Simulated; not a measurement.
A basis-limit estimate, worked out

An elementary step of C2H7AlO2, closed shell (C₂H₇AlO₂ ([CH3][O][AlH][O][CH3]) → CH₃AlO ([CH2]1[O][AlH]1) + CH₄O ([CH3][OH]) (still joined by a long Al–O bond); bonds formed: Al1–C5, O2–H6; bonds broken: C5–H6; bonds weakened to dative contacts: Al1–O2). “Start” is the structure reached by relaxing down from the saddle towards the reactants; PBE0-D4/def2-TZVP structures. The saddle:

Al1  (-0.796, -0.355, -1.113)
O2  (0.810, -0.612, -0.189)
C3  (0.962, -1.089, 1.145)
O4  (-1.769, 0.699, -0.174)
C5  (-0.627, 1.545, -0.563)
H6  (0.636, 0.492, -0.313)
H7  (-1.107, -1.387, -2.251)
H8  (1.979, -0.888, 1.484)
H9  (0.245, -0.606, 1.815)
H10  (0.792, -2.167, 1.151)
H11  (-0.907, 2.299, -1.303)
H12  (-0.218, 2.069, 0.310)
(Å)

Program: an electronic-structure code. Basis: def2-TZVPP and def2-QZVPP. Cores are frozen in the correlated methods.

Energies in eV:

| quantity | saddle | start |
| --- | --- | --- |
| Hartree–Fock, triple zeta (X = 3) | -12830.36258 | -12834.15250 |
| Hartree–Fock, quadruple zeta (X = 4) | -12830.87601 | -12834.67064 |
| MP2 correlation, X = 3 | -25.32954 | -24.51106 |
| MP2 correlation, X = 4 | -27.16204 | -26.32830 |
| CCSD(T) correlation, X = 3 | -27.20797 | -26.42893 |

Task: Work out the barrier at the basis limit: extrapolate Hartree–Fock as E(X) = E∞ + A exp(−7.88 √X) and the MP2 correlation as E(X) = E∞ + B X^−2.97 (the exponents that Neese and Valeev fitted for def2-TZVPP and QZVPP), then add CCSD(T) − MP2 in triple zeta.

Result: Each step is linear, so take the differences first (saddle − start): Hartree–Fock 3.78992 (X = 3) and 3.79463 (X = 4); MP2 correlation -0.81848 and -0.83374; CCSD(T) correlation -0.77904.
Two points give E∞ = E(4) + w [E(4) − E(3)], with w = 1/(exp(7.88 (2 − √3)) − 1) = 0.1377 for Hartree–Fock and w = 1/((4/3)^2.97 − 1) = 0.7407 for the correlation.
Hartree–Fock: 3.79463 + 0.1377 × 0.00471 = 3.7953 eV.
MP2 correlation: -0.83374 + 0.7407 × (-0.01526) = -0.8450 eV.
CCSD(T) − MP2: -0.77904 − (-0.81848) = 0.0394 eV.
Sum: 3.7953 + (-0.8450) + 0.0394 = 2.9897 eV, or 68.94 kcal/mol. Plain CCSD(T) in triple zeta gives 3.0109 eV, so the larger basis shifts the result by -0.0212 eV.

T1 diagnostic: at most 0.015.

Labels in which every atom is bracketed show which atoms are joined, not bond orders.

For scale, one of the runs: CCSD(T)/def2-TZVPP, 264 basis functions, launched by `dft run in.yaml --threads 8 --pin off --events-out ev --progress --plain --max-ram 19148MiB`. The run took 78 s on 8 CPU threads of an Arm Neoverse V2 (shared host), with 6.6 GiB of host memory at its peak.
